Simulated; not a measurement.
Relaxation path of Al(Et)2 (intended: SMILES C[CH2][Al][CH2]C) (torsions set: C2-Al1-C9-C10 = 90 deg, C9-Al1-C2-C3 = 120 deg). Level of theory: PBE/def2-TZVP, unrestricted.

SMILES: C[CH2][Al][CH2]C
```xyz
15

Al     0.3774     0.7837    -0.1703
C      1.3511    -0.7667     0.7180
C      2.6688    -1.1928     0.0523
H      0.7146    -1.6553     0.8393
H      1.5708    -0.4312     1.7499
H      3.3259    -0.3351    -0.0860
H      2.4772    -1.6260    -0.9287
H      3.1974    -1.9338     0.6514
C     -1.4997     0.7908    -0.9663
C     -2.5144     1.1884     0.1222
H     -1.7878    -0.1876    -1.3820
H     -1.5837     1.4970    -1.8074
H     -2.2709     2.1715     0.5307
H     -2.4939     0.4731     0.9472
H     -3.5330     1.2239    -0.2704
```
Charge 0, spin multiplicity 2.

Energy above the end point at the optimiser's evaluations (trial steps that it rejected included):

(evaluation, kcal/mol): (1, 3.00); (2, 1.51); (3, 1.24); (5, 1.10); (6, 1.01); (7, 0.93); (8, 0.82); (9, 0.64); (10, 0.38); (12, 0.18); (13, 0.12); (14, 0.07); (15, 0.06); (16, 0.04); (17, 0.03); (19, 0.05); (20, 0.71); (21, 0.02); (22, 0.01); (23, 0.02); (24, 0.01); (26, 0.01); (27, 0.01); (28, 0.00); (29, 0.00); (30, 0.00); (31, 0.00); (33, 0.00); (34, 0.00); (35, 0.00)

Distances along the way (Å):

| evaluation | Al1–C9 | Al1–C2 | C3–H8 |
|---|---|---|---|
| 1 | 2.04 | 2.03 | 1.09 |
| 7 | 2.01 | 2.01 | 1.11 |
| 14 | 2.00 | 2.00 | 1.10 |
| 21 | 2.00 | 2.00 | 1.10 |
| 28 | 2.00 | 2.00 | 1.10 |
| 35 | 2.00 | 2.00 | 1.10 |

Outcome: the intended bonds are there; minimum (C1). <S²> = 0.75.
